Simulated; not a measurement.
Reaction (SMILES): [SiH3]CC[SiH3] → [SiH3] (SiH3) + [CH2]C[SiH3] (the C-Si bond at the site shown breaks; other sites are not compared here)
Each molecule is optimised on its own at B3LYP-D3(BJ)/def2-TZVP, one conformer each, not searched for the lowest.

Wanted: bond dissociation energy (electronic energy difference), in kcal/mol. Valence correlation only, unless marked. Open shells are spin-unrestricted. Spin-orbit coupling is left out. No relativistic terms. CBS(X,Y): correlation extrapolated as X^-3; Hartree-Fock from the larger set.

CCSD(T)/CBS(cc-pV(T+d)Z,cc-pV(Q+d)Z) gives 87.1 kcal/mol.

### Question
Another calculation gave 85.1 kcal/mol. Which level was it?
(A) HSE06/def2-TZVPD
(B) BLYP/def2-TZVPD
(C) PBE-QIDH/def2-TZVPD
(D) wB97M-V/def2-TZVPD

### Answer
C, PBE-QIDH/def2-TZVPD. The others give 81.0 (HSE06), 75.6 (BLYP), 87.6 (wB97M-V) kcal/mol.
